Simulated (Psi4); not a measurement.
Psi4 was given this input:
```
memory 2 GB

molecule mol {
1 2
Si   -0.270919   -0.356726    0.337084
H    -1.036664   -1.365046   -0.396130
F     0.536614    0.706579   -0.480339
}

set {
  basis aug-cc-pvdz
  reference uks
}

energy('pbe0')
print_variables()
```

**Question.** Give the <S^2> at the level PBE0/aug-cc-pVDZ in Psi4.

**Answer.** 0.754

**Question.** What is the computed nuclear repulsion energy (PBE0/aug-cc-pVDZ)?

**Answer.** 49.4835 Eh

**Question.** What is the computed number of basis functions (PBE0/aug-cc-pVDZ)?

**Answer.** 59

**Question.** What total energy does PBE0/aug-cc-pVDZ give?

**Answer.** -778.738185 Ry

These values belong to the state on which the SCF converged, which isn't shown to be the lowest.
